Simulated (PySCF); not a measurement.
**Trend along the halogens: MBe cations**

PBE0 with triple-zeta basis sets in PySCF, for the lowest determinant that a PBE0 search found; no spin–orbit coupling. De refers to high-spin ground-configuration atoms (the charge goes to the atom of lower measured ionisation energy or higher electron affinity, which is not always the lowest computed limit). A positive dipole points towards Be; it is taken about the centre of mass and depends on that origin.

| M | basis | charged atom | state (unpaired electrons) | Re (Å) | ωe (cm⁻¹) | De (eV) | μ (D) |
| --- | --- | --- | --- | --- | --- | --- | --- |
| F | cc-pVTZ | Be+ | singlet (closed shell) | 1.315 | 1464 | 5.97 | 7.55 |
| Cl | pcseg-2 | Be+ | singlet (closed shell) | 1.714 | 1034 | 4.46 | 8.09 |
| At | def2-TZVP | At+ | singlet (closed shell) | 2.163 | 686 | n/a | 8.12 |

The shortest bond is that of BeF⁺ (1.315 Å), the longest that of BeAt⁺ (2.163 Å).

The rows differ in basis set, which adds steps of its own.

Down a group the atoms grow and get heavier, so bonds lengthen and wavenumbers fall; this series shows no clear exception.

These are scalar-relativistic numbers at best; spin–orbit coupling would shift them, the dissociation energy most. For an ion De counts to the pair picked by the measured ionisation energies or electron affinities, which need not be the lowest pair at this level.
